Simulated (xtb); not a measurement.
C4H12Cl2In2, singlet, geometry from GFN2-xTB (such geometries of metal compounds can be far from the true shape); GFN1-xTB (xtb 6.7.1).

The xtb input:
```
$ xtb mol.xyz --gfn 1 --grad --json

# file mol.xyz
20

In     1.89096185    -0.00488141     0.01005390
In    -1.88991289     0.00471169    -0.00913593
Cl     0.00410122     1.69139613    -0.00408697
C      2.47677486    -0.00824460     2.15225982
H      2.94577769    -0.95734626     2.40256904
H      1.57316766     0.12374686     2.74483768
H      3.16930646     0.80615790     2.35207604
C      2.50488766    -0.00435761    -2.12423975
H      3.15169461    -0.85501649    -2.32650427
H      3.03131128     0.91905587    -2.35557973
H      1.60312686    -0.07573299    -2.72994236
Cl    -0.00379857    -1.69197759    -0.00280492
C     -2.49776464     0.01219372     2.12694905
H     -3.20867488    -0.78853406     2.31713529
H     -2.95032858     0.96996773     2.37470186
H     -1.60349268    -0.13934638     2.72897735
C     -2.48952997     0.00220526    -2.14725077
H     -3.01495375    -0.92128757    -2.38064291
H     -1.58452721     0.07296042    -2.74812521
H     -3.13515913     0.85279603    -2.35363062
```

Predict the main parts of the log of this xtb run.


```
   ID    Z sym.   atoms
    1   49 In     1, 2
    2   17 Cl     3, 12
    3    6 C      4, 8, 13, 17
    4    1 H      5-7, 9-11, 14-16, 18-20

           -------------------------------------------------
          |                Calculation Setup                |
           -------------------------------------------------

           -------------------------------------------------
          |                 G F N 1 - x T B                 |
           -------------------------------------------------

          ...................................................
          :                      SETUP                      :
          :.................................................:
          :  # basis functions                  80          :
          :  # atomic orbitals                  76          :
          :  # shells                           44          :
          :  # electrons                        48          :
          :  # halogen bonds                     0          :
          :  max. iterations                   250          :
          :  Hamiltonian                  GFN1-xTB          :
          :  restarted?                      false          :
          :  GBSA solvation                  false          :
          :  PC potential                    false          :
          :  electronic temp.          300.0000000     K    :
          :  accuracy                    1.0000000          :
          :  -> integral cutoff          0.2500000E+02      :
          :  -> integral neglect         0.1000000E-07      :
          :  -> SCF convergence          0.1000000E-05 Eh   :
          :  -> wf. convergence          0.2000000E-04 e    :
          :  Broyden damping             0.4000000          :
          :  net charge                          0          :
          :  unpaired electrons                  0          :
          ...................................................

 iter      E             dE          RMSdq      gap      omega  full diag
   1    -26.7675346 -0.267675E+02  0.682E+00    4.11       0.0  T
   2    -26.7789605 -0.114259E-01  0.416E+00    4.16       1.0  T
   3    -26.7794649 -0.504472E-03  0.442E-01    4.19       1.0  T
   4    -26.7804028 -0.937904E-03  0.113E-01    4.16       1.0  T
   5    -26.7805321 -0.129247E-03  0.561E-02    4.17       1.0  T
   6    -26.7805500 -0.179535E-04  0.389E-03    4.17       5.7  T
   7    -26.7805501 -0.738078E-07  0.401E-04    4.17      55.7  T
   8    -26.7805501 -0.230884E-08  0.176E-04    4.17     127.4  T
   9    -26.7805501 -0.221288E-09  0.713E-05    4.17     313.8  T

   *** convergence criteria satisfied after 9 iterations ***

         :::::::::::::::::::::::::::::::::::::::::::::::::::::
         ::                     SUMMARY                     ::
         :::::::::::::::::::::::::::::::::::::::::::::::::::::
         :: total energy             -26.561312647363 Eh    ::
         :: gradient norm              0.017147777261 Eh/a0 ::
         :: HOMO-LUMO gap              4.170456711594 eV    ::
         ::.................................................::
         :: SCC energy               -26.780550122349 Eh    ::
         :: -> electrostatic           0.009327027278 Eh    ::
         :: repulsion energy           0.229050949664 Eh    ::
         :: dispersion energy         -0.009813474678 Eh    ::
         :: halogen bond corr.         0.000000000000 Eh    ::
         :: add. restraining           0.000000000000 Eh    ::
         :: total charge               0.000000000000 e     ::
         :::::::::::::::::::::::::::::::::::::::::::::::::::::

           -------------------------------------------------
          |                Property Printout                |
           -------------------------------------------------

    * Orbital Energies and Occupations

         #    Occupation            Energy/Eh            Energy/eV
      -------------------------------------------------------------
[...]
        33                         -0.0883902              -2.4052
        34                         -0.0868425              -2.3631
        35                         -0.0769558              -2.0941
       ...                                ...                  ...
        76                          0.7183661              19.5477
      -------------------------------------------------------------
                  HL-Gap            0.1532615 Eh            4.1705 eV
             Fermi-level           -0.3160595 Eh           -8.6004 eV

  Mulliken/CM5 charges         n(s)   n(p)   n(d)
     1In    0.41784  0.42586   1.591  0.911  0.080
     2In    0.41781  0.42584   1.591  0.911  0.080
     3Cl   -0.28351 -0.29702   1.903  5.384 -0.003
     4C    -0.16613 -0.31772   1.008  3.158  0.000
     5H     0.03100  0.08230   0.969  0.000  0.000
     6H     0.03847  0.09024   0.962  0.000  0.000
     7H     0.02964  0.08091   0.970  0.000  0.000
     8C    -0.16610 -0.31769   1.008  3.158  0.000
     9H     0.02992  0.08119   0.970  0.000  0.000
    10H     0.03069  0.08198   0.969  0.000  0.000
    11H     0.03850  0.09027   0.961  0.000  0.000
    12Cl   -0.28357 -0.29708   1.903  5.384 -0.003
    13C    -0.16636 -0.31794   1.008  3.159  0.000
    14H     0.02950  0.08076   0.970  0.000  0.000
    15H     0.03108  0.08239   0.969  0.000  0.000
    16H     0.03837  0.09013   0.962  0.000  0.000
    17C    -0.16622 -0.31781   1.008  3.159  0.000
    18H     0.03069  0.08198   0.969  0.000  0.000
    19H     0.03844  0.09020   0.962  0.000  0.000
    20H     0.02992  0.08120   0.970  0.000  0.000

Wiberg/Mayer (AO) data.
largest (>0.10) Wiberg bond orders for each atom

 ---------------------------------------------------------------------------
     #   Z sym  total        # sym  WBO       # sym  WBO       # sym  WBO
 ---------------------------------------------------------------------------
     1  49 In   2.316 --     8 C    0.635     4 C    0.635    12 Cl   0.479
                             3 Cl   0.479
     2  49 In   2.317 --    17 C    0.635    13 C    0.635     3 Cl   0.479
                            12 Cl   0.479
     3  17 Cl   1.238 --     2 In   0.479     1 In   0.479
     4   6 C    3.983 --     7 H    0.981     5 H    0.980     6 H    0.978
                             1 In   0.635     8 C    0.299
     5   1 H    1.009 --     4 C    0.980
     6   1 H    1.003 --     4 C    0.978
     7   1 H    1.009 --     4 C    0.981
     8   6 C    3.983 --     9 H    0.981    10 H    0.980    11 H    0.978
                             1 In   0.635     4 C    0.299
     9   1 H    1.009 --     8 C    0.981
    10   1 H    1.009 --     8 C    0.980
    11   1 H    1.003 --     8 C    0.978
    12  17 Cl   1.237 --     2 In   0.479     1 In   0.479
    13   6 C    3.983 --    14 H    0.981    15 H    0.980    16 H    0.978
                             2 In   0.635    17 C    0.299
    14   1 H    1.009 --    13 C    0.981
    15   1 H    1.009 --    13 C    0.980
    16   1 H    1.003 --    13 C    0.978
    17   6 C    3.983 --    20 H    0.980    18 H    0.980    19 H    0.978
                             2 In   0.635    13 C    0.299
    18   1 H    1.009 --    17 C    0.980
    19   1 H    1.003 --    17 C    0.978
    20   1 H    1.009 --    17 C    0.980
 ---------------------------------------------------------------------------

Topologies differ in total number of bonds
Writing topology from bond orders to xtbtopo.mol

 dipole moment from electron density (au)
     X       Y       Z
   0.0046   0.0006   0.0048  total (Debye):    0.017

           -------------------------------------------------
          | TOTAL ENERGY              -26.561312647363 Eh   |
          | GRADIENT NORM               0.017147777261 Eh/α |
          | HOMO-LUMO GAP               4.170456711594 eV   |
           -------------------------------------------------

normal termination of xtb
```
